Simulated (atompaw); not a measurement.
## Logarithmic derivatives: barium, PAW (atompaw)

barium, PAW, made with atompaw 4.2.0.5 (PBE, scalar-relativistic). Core [Kr] 4d10, reference 5s2 5p6 5d0 6s1.75 6p0.25. Waves: 5s (bound): rc 2.85 bohr; 6s (bound): rc 3.00 bohr; 5p (bound): rc 2.80 bohr; 6p (bound): rc 3.00 bohr; 5d (bound, empty): rc 3.00 bohr; 5d channel at 2.65 Ry: rc 3.00 bohr. Local part: troulliermartins scheme with l = 3 at 0 Ry, radius 2.85 bohr. Core correction: smooth core density matched at 1.75 bohr. Augmentation charge: sinc compensation charge, radius 2.90 bohr; PAW radius 3.00 bohr; waves and projectors: custom polynom2 7 10 vanderbiltortho.

The phase is arctan(r·u′/u) with u = r·R(r), unwrapped; energies in Ry, scanned from -4 to 5 Ry. A pole is an energy at which the radial function vanishes at the test radius. The pseudo phase is shifted by a multiple of π to meet the all-electron one at the reference energy, and phase errors are pseudo minus all-electron; the curves can meet again beyond the range given. Levels narrower than the energy grid can be missing from the lists of poles. Where the grid stepped over a known ghost or core level, its pole and its step of π were put in at the level’s energy.

```tsv
channel	radius (bohr)	reference energy (Ry)	poles, all-electron	poles, pseudo	unbroken range about the reference energy with phases within 0.05 rad	phase error 1 Ry above the reference energy (rad)
s	3.01	-0.25	-2.36, 3.23	-2.36, 2.71	below 2.9	-0.043
p	3.01	-0.10	-1.08, 4.45	-1.09, -0.19, 3.45	-0.2 to 1.2	-0.003
d	3.01	-0.16	0.88	0.86, 3.87	below 3.1	-0.004
```

Note: ghost states, extra bound levels that the all-electron valence spectrum of the same l lacks: s at -65.6 eV, p at -2.60 eV. A true bound ghost makes a file unfit for plane-wave use.

Phases in the s channel:

| E (Ry) | all-electron | pseudo |
| --- | --- | --- |
| -4.00 | 1.364 | 1.366 |
| -3.52 | 1.331 | 1.332 |
| -3.04 | 1.249 | 1.249 |
| -2.56 | -0.933 | -0.934 |
| -2.08 | -1.701 | -1.702 |
| -1.60 | -1.785 | -1.786 |
| -1.12 | -1.856 | -1.856 |
| -0.64 | -1.955 | -1.955 |
| -0.16 | -2.151 | -2.152 |
| 0.32 | -2.716 | -2.728 |
| 0.80 | -3.850 | -3.893 |
| 1.28 | -4.345 | -4.380 |
| 1.76 | -4.523 | -4.556 |
| 2.24 | -4.612 | -4.649 |
| 2.72 | -4.668 | -4.714 |
| 3.20 | -4.710 | -4.770 |
| 3.68 | -4.745 | -4.833 |
| 4.16 | -4.778 | -4.927 |
| 4.64 | -4.813 | -5.138 |

The atompaw run behind this took 5.4 s of wall time on one thread (processor not recorded).
